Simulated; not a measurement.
Species: Sn2+. Configuration: [Kr] 4d10 5s2. Method: Dirac Kohn-Sham, LDA (Slater exchange, Perdew-Wang correlation), spin-unpolarised, spherical densities, point nucleus; computed with a radial shooting solver on a logarithmic mesh with Libxc functionals.

Unscreened Slater integrals over Kohn-Sham orbitals (eV). Large and small components are both included.

| integral | value |
|---|---|
| F0(5s1/2,5s1/2) | 11.113 |
| F0(5s1/2,4d5/2) | 13.525 |
| G2(5s1/2,4d5/2) | 1.9675 |
| F0(5s1/2,4d3/2) | 13.552 |
| G2(5s1/2,4d3/2) | 1.9009 |
| F0(5s1/2,4p3/2) | 13.890 |
| G1(5s1/2,4p3/2) | 0.95283 |
| F0(4d5/2,4d5/2) | 22.433 |
| F2(4d5/2,4d5/2) | 11.207 |
| F4(4d5/2,4d5/2) | 7.3617 |
| F0(4d5/2,4d3/2) | 22.577 |
| F2(4d5/2,4d3/2) | 11.278 |
| G2(4d5/2,4d3/2) | 11.270 |
| G4(4d5/2,4d3/2) | 7.4048 |
| F0(4d5/2,4p3/2) | 24.546 |
| F2(4d5/2,4p3/2) | 12.268 |
| G1(4d5/2,4p3/2) | 15.572 |
| G3(4d5/2,4p3/2) | 9.5631 |
| F0(4d3/2,4d3/2) | 22.725 |
| F2(4d3/2,4d3/2) | 11.354 |
| F0(4d3/2,4p3/2) | 24.735 |
| F2(4d3/2,4p3/2) | 12.398 |
| G1(4d3/2,4p3/2) | 15.761 |
| G3(4d3/2,4p3/2) | 9.6855 |
| F0(4p3/2,4p3/2) | 27.342 |
| F2(4p3/2,4p3/2) | 14.298 |

The run behind this needed 0.07 s of wall time on one thread (processor not recorded).
